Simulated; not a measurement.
# Nudged elastic band run: H₁₀OSi₃

Input file:

```yaml
crystal:
  periodic: [false, false, false]
  atoms:
    - { symbol: Si, position_ang: [-0.530747, 0.779294, 0.0172] }
    - { symbol: O, position_ang: [-1.25117, 0.69202, 1.473857] }
    - { symbol: Si, position_ang: [-1.803798, 0.1723, 2.914302] }
    - { symbol: H, position_ang: [-2.407861, -1.166553, 2.774675] }
    - { symbol: H, position_ang: [-0.698734, 0.097829, 3.888296] }
    - { symbol: H, position_ang: [-2.823974, 1.110468, 3.413191] }
    - { symbol: H, position_ang: [0.903412, 1.079958, 0.177782] }
    - { symbol: H, position_ang: [-1.160929, 1.845225, -0.779082] }
    - { symbol: H, position_ang: [-0.670231, -0.502518, -0.700493] }
    - { symbol: Si, position_ang: [2.14843, -3.252182, 1.148685] }
    - { symbol: H, position_ang: [1.306492, -4.395828, 0.750269] }
    - { symbol: H, position_ang: [2.793183, -2.673946, -0.045208] }
    - { symbol: H, position_ang: [3.182399, -3.707617, 2.096956] }
    - { symbol: H, position_ang: [1.307628, -2.22665, 1.797069] }
basis:
  gaussian: { orbitals: "6-31G*" }
hamiltonian:
  xc: hf
neb:
  order_check: false
  images: 5
  f_tol: 0.05
  max_iterations: 60
  final_atoms:
    - { symbol: Si, position_ang: [0.55073056, -0.35243236, -0.6963482] }
    - { symbol: O, position_ang: [-0.1848931, -0.2904202, 2.63864013] }
    - { symbol: Si, position_ang: [-1.64046299, -0.31801419, 3.42285058] }
    - { symbol: H, position_ang: [-2.62409216, -0.84435858, 2.46907368] }
    - { symbol: H, position_ang: [-1.57520056, -1.18484822, 4.61595726] }
    - { symbol: H, position_ang: [-2.03596837, 1.03402334, 3.86268079] }
    - { symbol: H, position_ang: [1.23767841, 0.86684738, -0.22027904] }
    - { symbol: H, position_ang: [-0.90393525, -0.19428368, -0.50240412] }
    - { symbol: H, position_ang: [0.80156722, -0.4698059, -2.15144402] }
    - { symbol: Si, position_ang: [1.37338386, -2.26225916, 0.41296149] }
    - { symbol: H, position_ang: [0.27272001, -3.12768774, 0.88420279] }
    - { symbol: H, position_ang: [2.21556455, -3.06259264, -0.50580597] }
    - { symbol: H, position_ang: [2.21652984, -1.88795969, 1.56890452] }
    - { symbol: H, position_ang: [0.59047798, -0.05440836, 3.12850913] }
  initial_path:
    images:
      - { positions_ang: [[-0.530747, 0.779294, 0.0172], [-1.25117, 0.69202, 1.473857], [-1.803798, 0.1723, 2.914302], [-2.407861, -1.166553, 2.774675], [-0.698734, 0.097829, 3.888296], [-2.823974, 1.110468, 3.413191], [0.903412, 1.079958, 0.177782], [-1.160929, 1.845225, -0.779082], [-0.670231, -0.502518, -0.700493], [2.14843, -3.252182, 1.148685], [1.306492, -4.395828, 0.750269], [2.793183, -2.673946, -0.045208], [3.182399, -3.707617, 2.096956], [1.307628, -2.22665, 1.797069]] }
      - { positions_ang: [[-0.34707168, 0.51336089, 0.00751279], [-0.83573035, 0.4644374, 1.65516891], [-1.64687454, -0.01148645, 2.93301025], [-2.35564158, -1.18416973, 2.58552642], [-0.76131672, -0.30186782, 3.97824371], [-2.5550914, 1.02216948, 3.40044974], [1.06993495, 0.70979101, -0.04176528], [-0.99278008, 1.61975358, -0.6936457], [-0.6688891, -0.73959465, -0.63042407], [1.87144687, -2.83807945, 1.04118614], [1.03614656, -4.00082623, 0.73692125], [2.70547418, -2.50666476, -0.02034417], [2.68144219, -3.07239658, 2.13972516], [1.09305072, -1.82262668, 1.83593385]] }
      - { positions_ang: [[-0.16339635, 0.24742779, -0.00217442], [-0.4202907, 0.23685479, 1.83648083], [-1.48995109, -0.1952729, 2.95171849], [-2.30342216, -1.20178647, 2.39637784], [-0.82389945, -0.70156463, 4.06819143], [-2.2862088, 0.93387096, 3.38770847], [1.23645789, 0.33962402, -0.26131257], [-0.82463116, 1.39428215, -0.60820941], [-0.6675472, -0.9766713, -0.56035513], [1.59446373, -2.42397689, 0.93368729], [0.76580111, -3.60582447, 0.7235735], [2.61776535, -2.33938353, 0.00451966], [2.18048538, -2.43717616, 2.18249433], [0.87847344, -1.41860335, 1.87479869]] }
      - { positions_ang: [[0.02027897, -0.01850532, -0.01186163], [-0.00485106, 0.00927219, 2.01779274], [-1.33302763, -0.37905935, 2.97042674], [-2.25120273, -1.2194032, 2.20722926], [-0.88648217, -1.10126145, 4.15813914], [-2.01732619, 0.84557244, 3.37496721], [1.40298084, -0.03054297, -0.48085985], [-0.65648224, 1.16881073, -0.52277311], [-0.66620531, -1.21374796, -0.4902862], [1.3174806, -2.00987434, 0.82618843], [0.49545567, -3.2108227, 0.71022575], [2.53005653, -2.17210229, 0.02938349], [1.67952857, -1.80195575, 2.22526349], [0.66389615, -1.01458003, 1.91366354]] }
      - { positions_ang: [[0.19709617, -0.12981434, -0.24002382], [-0.06486507, -0.09062528, 2.22474187], [-1.43550609, -0.35871097, 3.12123469], [-2.37549921, -1.09438832, 2.29451073], [-1.11605497, -1.12912371, 4.31074518], [-2.02354025, 0.9083894, 3.5375384], [1.34788003, 0.26858715, -0.39399958], [-0.73896658, 0.71444593, -0.51598345], [-0.1769478, -0.96576727, -1.04400547], [1.33611502, -2.09400261, 0.68844612], [0.42121045, -3.18311105, 0.7682181], [2.42522587, -2.4689324, -0.149013], [1.85852899, -1.83062373, 2.00647717], [0.63942343, -0.6945228, 2.31861207]] }
      - { positions_ang: [[0.37391336, -0.24112335, -0.46818601], [-0.12487909, -0.19052274, 2.431691], [-1.53798454, -0.33836258, 3.27204263], [-2.49979568, -0.96937345, 2.38179221], [-1.34562776, -1.15698596, 4.46335122], [-2.02975431, 0.97120637, 3.7001096], [1.29277922, 0.56771726, -0.30713931], [-0.82145092, 0.26008112, -0.50919378], [0.31230971, -0.71778658, -1.59772475], [1.35474944, -2.17813089, 0.5507038], [0.34696523, -3.15539939, 0.82621044], [2.32039521, -2.76576252, -0.32740949], [2.03752941, -1.85929171, 1.78769084], [0.6149507, -0.37446558, 2.7235606]] }
      - { positions_ang: [[0.55073056, -0.35243236, -0.6963482], [-0.1848931, -0.2904202, 2.63864013], [-1.64046299, -0.31801419, 3.42285058], [-2.62409216, -0.84435858, 2.46907368], [-1.57520056, -1.18484822, 4.61595726], [-2.03596837, 1.03402334, 3.86268079], [1.23767841, 0.86684738, -0.22027904], [-0.90393525, -0.19428368, -0.50240412], [0.80156722, -0.4698059, -2.15144402], [1.37338386, -2.26225916, 0.41296149], [0.27272001, -3.12768774, 0.88420279], [2.21556455, -3.06259264, -0.50580597], [2.21652984, -1.88795969, 1.56890452], [0.59047798, -0.05440836, 3.12850913]] }
```

Command:

```bash
$ dft run input.yaml --threads 1 --pin off --max-ram 2048MiB --backend cpu --events-out ev --progress --plain --runs-dir out
```

Output, in part (warnings, iteration lines, the closing report on the highest movable image, with atoms numbered from 0):

```
NEB end point (image 0): max|allowed force component| = 1.404e-2 eV/Å (the criterion of neb.relax_end_points is 1.000e-2)
NEB end point (image 6): max|allowed force component| = 1.720e-2 eV/Å (the criterion of neb.relax_end_points is 1.000e-2)
NEB iter   1: max|band force component| = 1.121e1 eV/Å  barrier→ = 6.9779 eV  barrier← = 5.7077 eV  Δτ_max = 0.2000 Å  (225 SCF iters)
NEB iter   2: max|band force component| = 3.343e0 eV/Å  barrier→ = 5.6249 eV  barrier← = 4.3547 eV  Δτ_max = 0.1977 Å  (146 SCF iters)
NEB iter   3: max|band force component| = 1.488e0 eV/Å  barrier→ = 4.7081 eV  barrier← = 3.4379 eV  Δτ_max = 0.1985 Å  (144 SCF iters)
NEB iter   4: max|band force component| = 7.875e-1 eV/Å  barrier→ = 4.3478 eV  barrier← = 3.0777 eV  CI = image 3  Δτ_max = 0.1376 Å  (144 SCF iters)
NEB iter   5: max|band force component| = 1.048e0 eV/Å  barrier→ = 4.2458 eV  barrier← = 2.9757 eV  CI = image 3  Δτ_max = 0.0710 Å  (136 SCF iters)
NEB iter   6: max|band force component| = 8.679e-1 eV/Å  barrier→ = 4.2043 eV  barrier← = 2.9341 eV  CI = image 3  Δτ_max = 0.1408 Å  (137 SCF iters)
NEB iter   7: max|band force component| = 7.592e-1 eV/Å  barrier→ = 4.0929 eV  barrier← = 2.8228 eV  CI = image 3  Δτ_max = 0.1998 Å  (141 SCF iters)
NEB iter   8: max|band force component| = 6.017e-1 eV/Å  barrier→ = 3.9777 eV  barrier← = 2.7075 eV  CI = image 3  Δτ_max = 0.1986 Å  (143 SCF iters)
NEB iter   9: max|band force component| = 5.445e-1 eV/Å  barrier→ = 3.9099 eV  barrier← = 2.6398 eV  CI = image 3  Δτ_max = 0.1994 Å  (141 SCF iters)
NEB iter  10: max|band force component| = 3.783e-1 eV/Å  barrier→ = 3.8549 eV  barrier← = 2.5848 eV  CI = image 3  Δτ_max = 0.1004 Å  (142 SCF iters)
NEB iter  11: max|band force component| = 3.044e-1 eV/Å  barrier→ = 3.8315 eV  barrier← = 2.5613 eV  CI = image 3  Δτ_max = 0.1000 Å  (144 SCF iters)
NEB iter  12: max|band force component| = 2.165e-1 eV/Å  barrier→ = 3.8161 eV  barrier← = 2.5459 eV  CI = image 3  Δτ_max = 0.0999 Å  (143 SCF iters)
NEB iter  13: max|band force component| = 2.215e-1 eV/Å  barrier→ = 3.8086 eV  barrier← = 2.5385 eV  CI = image 3  Δτ_max = 0.0501 Å  (142 SCF iters)
NEB iter  14: max|band force component| = 4.617e-1 eV/Å  barrier→ = 3.8090 eV  barrier← = 2.5389 eV  CI = image 3  Δτ_max = 0.0251 Å  (145 SCF iters)
NEB iter  15: max|band force component| = 3.992e-1 eV/Å  barrier→ = 3.8046 eV  barrier← = 2.5344 eV  CI = image 3  Δτ_max = 0.0502 Å  (141 SCF iters)
NEB iter  16: max|band force component| = 2.356e-1 eV/Å  barrier→ = 3.7977 eV  barrier← = 2.5276 eV  CI = image 3  Δτ_max = 0.1004 Å  (143 SCF iters)
NEB iter  17: max|band force component| = 3.149e-1 eV/Å  barrier→ = 3.8069 eV  barrier← = 2.5368 eV  CI = image 3  Δτ_max = 0.0502 Å  (142 SCF iters)
NEB iter  18: max|band force component| = 3.134e-1 eV/Å  barrier→ = 3.7949 eV  barrier← = 2.5248 eV  CI = image 3  Δτ_max = 0.0502 Å  (145 SCF iters)
NEB iter  19: max|band force component| = 3.150e-1 eV/Å  barrier→ = 3.7898 eV  barrier← = 2.5197 eV  CI = image 3  Δτ_max = 0.0251 Å  (144 SCF iters)
NEB iter  20: max|band force component| = 1.340e-1 eV/Å  barrier→ = 3.7881 eV  barrier← = 2.5179 eV  CI = image 3  Δτ_max = 0.0503 Å  (134 SCF iters)
NEB iter  21: max|band force component| = 1.408e-1 eV/Å  barrier→ = 3.7876 eV  barrier← = 2.5174 eV  CI = image 3  Δτ_max = 0.0250 Å  (145 SCF iters)
NEB iter  22: max|band force component| = 1.071e-1 eV/Å  barrier→ = 3.7865 eV  barrier← = 2.5163 eV  CI = image 3  Δτ_max = 0.0250 Å  (133 SCF iters)
NEB iter  23: max|band force component| = 8.941e-2 eV/Å  barrier→ = 3.7856 eV  barrier← = 2.5154 eV  CI = image 3  Δτ_max = 0.0250 Å  (141 SCF iters)
NEB iter  24: max|band force component| = 4.195e-2 eV/Å  barrier→ = 3.7849 eV  barrier← = 2.5148 eV  CI = image 3  Δτ_max = 0.0456 Å  (140 SCF iters)
NEB iter  25: max|band force component| = 7.828e-2 eV/Å  barrier→ = 3.7854 eV  barrier← = 2.5153 eV  CI = image 3  Δτ_max = 0.0228 Å  (29 SCF iters)
NEB iter  26: max|band force component| = 5.350e-2 eV/Å  barrier→ = 3.7838 eV  barrier← = 2.5136 eV  CI = image 3  Δτ_max = 0.0228 Å  (136 SCF iters)
NEB iter  27: max|band force component| = 5.704e-2 eV/Å  barrier→ = 3.7834 eV  barrier← = 2.5132 eV  CI = image 3  Δτ_max = 0.0114 Å  (134 SCF iters)
NEB iter  28: max|band force component| = 5.763e-2 eV/Å  barrier→ = 3.7832 eV  barrier← = 2.5131 eV  CI = image 3  Δτ_max = 0.0057 Å  (116 SCF iters)
NEB iter  29: max|band force component| = 4.364e-2 eV/Å  barrier→ = 3.7832 eV  barrier← = 2.5130 eV  CI = image 3  Δτ_max = 0.0000 Å  (273 SCF iters)
Total energy: -25778.58162185 eV, -947.3454012528 hartree
Atom 0 at    -0.047194    -0.223854     0.134287 Å, force    -0.015251     0.011439     0.003207 eV/Å
Atom 1 at    -0.518171    -0.570389     1.867679 Å, force     0.006660     0.006768    -0.034656 eV/Å
Atom 2 at    -1.683063     0.049332     2.980659 Å, force    -0.007661     0.000345     0.005000 eV/Å
Atom 3 at    -3.012738    -0.282305     2.468578 Å, force     0.003768     0.002419    -0.000504 eV/Å
Atom 4 at    -1.386679    -0.638959     4.237832 Å, force    -0.002511    -0.001205    -0.001755 eV/Å
Atom 5 at    -1.476844     1.494117     3.077310 Å, force     0.001065    -0.003097     0.001263 eV/Å
Atom 6 at     1.178074     0.555681    -0.034245 Å, force    -0.001301    -0.001010    -0.002458 eV/Å
Atom 7 at    -1.151745     0.775148     0.053736 Å, force     0.011712    -0.008070     0.002172 eV/Å
Atom 8 at    -0.377023    -1.209110    -0.897000 Å, force    -0.001708     0.003354     0.006973 eV/Å
Atom 9 at     1.818331    -2.402282     0.852392 Å, force     0.002435     0.002164     0.005535 eV/Å
Atom 10 at     1.344407    -3.800537     0.616719 Å, force     0.000344    -0.003798     0.001998 eV/Å
Atom 11 at     2.575646    -2.065882    -0.391854 Å, force     0.000281    -0.000581    -0.003285 eV/Å
Atom 12 at     2.882063    -2.547422     1.893863 Å, force    -0.002431     0.002617    -0.004182 eV/Å
Atom 13 at     0.149038    -1.281740     2.067543 Å, force     0.004597    -0.011347     0.020691 eV/Å
Dipole moment:    -1.054519     0.760816     0.630654 e Å
```

The run converged. The band force fell under the threshold earlier too, but the program's further tests of the path sent the band on. Neighbouring images differ by up to 3.6 eV, so the band resolves the path poorly. A vibrational analysis at the climbing image gives one clearly imaginary mode, 340i cm⁻¹: a first-order saddle point. The orbitals stay closed-shell, which can raise the energy where a bond breaks towards radicals; this wasn't checked here.

Final band (atoms are numbered from 1 in the order of the input):

| image | path coordinate (Å) | energy (eV) | Si1–O2 (Å) | Si10–H14 (Å) | Si1–Si10 (Å) |
| --- | --- | --- | --- | --- | --- |
| 0 | 0.00 | 0.00 | 1.63 | 1.48 | 4.97 |
| 1 | 1.69 | 0.01 | 1.63 | 1.48 | 4.61 |
| 2 | 3.38 | 0.14 | 1.63 | 1.47 | 3.81 |
| 3 | 5.07 | 3.78 | 1.83 | 2.35 | 2.96 |
| 4 | 7.08 | 1.74 | 2.84 | 2.90 | 2.38 |
| 5 | 9.09 | 1.29 | 3.76 | 3.57 | 2.35 |
| 6 | 11.11 | 1.27 | 3.42 | 3.59 | 2.36 |

Run time: 6 min on 1 thread of Arm Neoverse V1, with other jobs on the host, peak memory 0.2 GiB.
